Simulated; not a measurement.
Reactions of CH9AsSi2, SMILES `C[SiH]([SiH3])[AsH2]`.

Gas-phase electronic energies from the program, PBE0-D4/def2-TZVP geometries. CBS: MP2 limit from def2 TZ/QZ plus the TZ coupled-cluster correction, frozen cores. This one scheme is used for every species, atoms too. Open shells (•) are unrestricted, without spin–orbit coupling. Spin–orbit coupling would lower the free atoms: a little for C, Si. Bonds to As are less sure, by a few kJ/mol each and by 10 to 20 or more in all where they break to atoms, as the def2 sets lack core-valence functions. Scalar relativity is left out up to krypton. Each species was taken in one conformer, which may not be the lowest. Close contacts that the SMILES don't draw, and that count in the energies: H···Al 1.96 Å in `C[SiH]([SiH3])[S][AlH2]`.

Q: Order these by ΔE at CCSD(T)/CBS, lowest first. (An estimate is asked.)
A. `C[SiH]([SiH3])[AsH2]` + `[NH2][AlH2]` → `C[SiH]([SiH3])[NH][AlH2]` + `[AsH3]`
B. `C[SiH]([SiH3])[AsH2]` → As• + C• + 9 H• + 2 Si•
C. `C[SiH]([SiH3])[AsH2]` + `CCB(O)O` → `CCB(O)O[SiH3]` + `C[SiH2][AsH2]`
D. `C[SiH]([SiH3])[AsH2]` + `C=N` → `C=N[SiH](C)[SiH3]` + `[AsH3]`
E. `C[SiH]([SiH3])[AsH2]` + H₂S → `[SiH3][SiH](S)[AsH2]` + CH₄
F. `C[SiH]([SiH3])[AsH2]` + `[AlH2][SH]` → `C[SiH]([SiH3])[S][AlH2]` + `[AsH3]`
G. `C[SiH]([SiH3])[AsH2]` + H₂O → `C[SiH](O)[SiH3]` + `[AsH3]`
H. `C[SiH]([SiH3])[AsH2]` + H–F → `F[SiH3]` + `C[SiH2][AsH2]`

A: H (-118.8 kJ/mol), C (-81.0 kJ/mol), E (-66.2 kJ/mol), G (-43.8 kJ/mol), F (-34.3 kJ/mol), A (-15.8 kJ/mol), D (+3.8 kJ/mol), B (+3999.7 kJ/mol).

Largest T1 diagnostic: 0.013, for `C=N[SiH](C)[SiH3]`.

Wall times of runs on species here (2 to 15 atoms): PBE0-D4/def2-TZVP vibrational analysis (12 runs), 0.8 s to 4.5 min each on 2 to 4 threads; PBE0-D4/def2-TZVP relaxation (18 runs), 0.6 to 89 s each on 2 to 4 threads, plus one NVIDIA H100 GPU for 2 of the runs. They ran on various AMD EPYC, Arm Neoverse and Intel Xeon processors (where recorded). Some hosts and some GPUs were shared, and the program was a development build.
